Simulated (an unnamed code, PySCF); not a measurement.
Process, species as SMILES: N.[H] (NH4) → [NH4+] + e-
Structures are relaxed separately at B3LYP-D3(BJ)/def2-TZVP in the unnamed code.
Geometry of the first species:
```
N
H 1 1.0127
H 1 1.0127 2 108.29
H 1 1.0127 2 108.29 3 -117.21
H 3 2.3974 1 87.35 2 -58.60
```
Charge 0, spin multiplicity 2.

Property: adiabatic ionisation energy (0 K, with B3LYP-D3(BJ) harmonic zero-point energies from PySCF), in eV. Cores are frozen in the correlated levels unless marked. Open shells are spin-unrestricted. No spin-orbit coupling. No relativistic terms. CBS marks a two-point X^-3 extrapolation of the correlation energy; Hartree-Fock from the larger set.

```tsv
level	program	adiabatic ionisation energy (eV)	minus last row
PBE-D3(BJ)/def2-TZVPD	unnamed code + dftd3	4.84	0.09
BP86-D4/def2-TZVPD	PySCF + dftd4	4.90	0.15
MN15-D3(BJ)/def2-TZVPD	PySCF + dftd3	4.78	0.03
PBE-QIDH/def2-TZVPD	unnamed code	4.74	-0.01
RI-MP2/def2-QZVPP	unnamed code	4.76	0.01
CCSD(T)/cc-pVQZ	unnamed code	4.72	-0.03
CCSD(T)/CBS(cc-pVTZ,cc-pVQZ)	unnamed code	4.75	0.00
```
